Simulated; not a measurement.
`[NH2][Zn][SiH2]F` + `[AlH2][SH]` → `F[SiH2][S][AlH2]` + `[NH2][ZnH]` at 500 K and 1 bar (cleavage of the Si–Zn bond).

Computed with an electronic-structure code on PBE0-D4/def2-TZVP structures; ΔE is electronic, products minus reactants. CCSD(T)/CBS adds triple-zeta CCSD(T) − MP2 to the extrapolated MP2 energy (def2 sets, frozen cores). This one scheme is used for every species. Scalar relativity is left out up to krypton. One conformer a species, not always the lowest.

```tsv
species	CCSD(T)/CBS energy (Eh)	H − E (kJ/mol)	S (J/(mol·K))
`[NH2][Zn][SiH2]F`	-2224.42760	161.3	418.2
`[AlH2][SH]`	-641.61836	86.7	303.7
`F[SiH2][S][AlH2]`	-1031.18703	139.3	408.3
`[NH2][ZnH]`	-1834.88092	106.3	294.3
```

H − E and S are ideal-gas, rigid-rotor, harmonic terms from PBE0-D4/def2-TZVP, for one conformer and one mirror image of each species. 1 Eh = 2625.50 kJ/mol, R = 8.31446 J/(mol·K).

By hand: ΔE, ΔH, ΔS and ΔG.

ΔE = (-1031.18703) + (-1834.88092) − (-2224.42760) − (-641.61836) = -0.02199 Eh = -57.7 kJ/mol. Δ(H − E) = 139.3 + 106.3 − 161.3 − 86.7 = -2.4, so ΔH = -60.1 kJ/mol. ΔS = 408.3 + 294.3 − 418.2 − 303.7 = -19.3 J/(mol·K). ΔG = -60.1 − 500 × (-19.3)/1000 = -50.5 kJ/mol.

By hand: the equilibrium constant, and the temperature at which ΔG would vanish if ΔH and ΔS stayed fixed.

log₁₀ K = −ΔG/(RT ln 10) = 5.3. ΔG = 0 at ΔH/ΔS = 3114 K, far beyond where these terms or the molecules hold.

ΔH outweighs TΔS. A doubt of 5 kJ/mol in ΔE shifts log₁₀ K by 0.5 here. Other conformers and mirror images would add mixing entropy, several J/(mol·K) or more a flexible species. Modes under 60 cm⁻¹, often nearly free rotors, make the harmonic entropy too high. These are equilibria of isolated gas molecules and say nothing of rates. Largest T1 diagnostic: 0.016 (customary marks: 0.02 for closed shells, 0.045 for open ones).

Wall-clock times of runs on species here (5 to 8 atoms): PBE0-D4/def2-TZVP relaxation (4 runs), 9 to 48 s each; PBE0-D4/def2-TZVP vibrational analysis (4 runs), 24 s to 2.2 min each. They ran on 2 to 4 threads of Arm Neoverse V1 or Arm Neoverse V2 (where recorded). Some hosts were shared, and the program was a development build.
